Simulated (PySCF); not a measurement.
Precursor series Zr OCH3-Br. All species are isolated molecules in the gas phase. One relaxed conformer stands for each flexible species; it need not be the lowest.

The numbers are results of PBE-D3(BJ)/def2-TZVP // r2SCAN-D4/def2-SVP in PySCF 2.14.0, not measurements. 

| species | coordination number | HOMO (eV) | mean distance from the central atom to its bonded neighbours (Å) | LUMO (eV) | charge on the central atom (Mulliken) (e) |
|---|---|---|---|---|---|
| 0 of 4 OCH3 replaced by Br ([Zr(OCH3)4]) | 4 | -6.00 | 1.939 | -0.53 | 1.50 |
| 1 of 4 OCH3 replaced by Br ([Zr(OCH3)3(Br)]) | 4 | ___ | ___ | -1.09 | ___ |
| 2 of 4 OCH3 replaced by Br ([Zr(OCH3)2(Br)2]) | 4 | -6.86 | 2.214 | -2.16 | 1.37 |
| 4 of 4 OCH3 replaced by Br ([Zr(Br)4]) | ___ | ___ | 2.477 | -3.61 | 1.14 |

### Question
What belongs in the gaps?

### Answer

- 1 of 4 OCH3 replaced by Br ([Zr(OCH3)3(Br)]), HOMO (eV): -6.45
- 1 of 4 OCH3 replaced by Br ([Zr(OCH3)3(Br)]), mean distance from the central atom to its bonded neighbours (Å): 2.078
- 1 of 4 OCH3 replaced by Br ([Zr(OCH3)3(Br)]), charge on the central atom (Mulliken) (e): 1.45
- 4 of 4 OCH3 replaced by Br ([Zr(Br)4]), coordination number: 4
- 4 of 4 OCH3 replaced by Br ([Zr(Br)4]), HOMO (eV): -7.66
